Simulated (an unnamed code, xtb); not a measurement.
One start relaxed at several levels (xtb for GFN2-xTB, else the unnamed code in def2-TZVP; correlated levels with the program's default frozen cores; the unnamed code runs restricted): Ga2(mu-H)2H4 (intended: digallane with two bridging H; bonds 1 Ga–Ga, 8 Ga–H), reference geometry (rough xTB geometry, near D2h, with long and slightly uneven bridges).

```xyz
8

Ga    -0.0376     0.9665    -0.9042
Ga     0.0415    -0.9607     0.9032
H     -1.1903     0.2156     0.3485
H      0.3037     2.4161    -0.4726
H     -0.5330     0.5830    -2.3227
H      1.2003    -0.2004    -0.3162
H      0.5267    -0.6267     2.3370
H     -0.3113    -2.3933     0.4270
```
Charge 0, spin multiplicity 1.

MP2 started from a stationary point reached with PBE0/def2-TZVP. Bonds are judged by distance (1.2 times the sum of covalent radii, 1.32 for bridging hydrogen, 1.5 where pieces are held stiffly; atoms across a flat four-ring of two O, N, S or halogen bridges, and doubly bridged s-block atoms, are not joined).

```json
[
 {"level": "GFN2-xTB", "first stationary point": "minimum", "lowering from it (kcal/mol)": "0.0", "final structure": "both bridges opened, each of those H left on one Ga (bonds: 1 Ga–Ga, 6 Ga–H)", "point group": "C2", "Ga–Ga bonds (Å)": "2.698", "Ga–H bonds (Å)": "1.560 to 1.644", "lowest mode (cm⁻¹)": "130", "rough cost (core-s, shared machine)": "-"},
 {"level": "PBE", "first stationary point": "minimum", "lowering from it (kcal/mol)": "0.0", "final structure": "both bridges kept (bonds: 1 Ga–Ga, 8 Ga–H)", "point group": "D2h", "Ga–Ga bonds (Å)": "2.609", "Ga–H bonds (Å)": "1.562 to 1.764", "lowest mode (cm⁻¹)": "206", "rough cost (core-s, shared machine)": "90"},
 {"level": "PBE0", "first stationary point": "minimum", "lowering from it (kcal/mol)": "0.0", "final structure": "both bridges kept (bonds: 1 Ga–Ga, 8 Ga–H)", "point group": "D2h", "Ga–Ga bonds (Å)": "2.591", "Ga–H bonds (Å)": "1.555 to 1.755", "lowest mode (cm⁻¹)": "212", "rough cost (core-s, shared machine)": "300"},
 {"level": "MP2", "first stationary point": "minimum", "lowering from it (kcal/mol)": "0.0", "final structure": "both bridges kept (bonds: 1 Ga–Ga, 8 Ga–H)", "point group": "D2h", "Ga–Ga bonds (Å)": "2.570", "Ga–H bonds (Å)": "1.545 to 1.743", "lowest mode (cm⁻¹)": "219", "rough cost (core-s, shared machine)": "300 (from a pre-relaxed start)"}
]
```
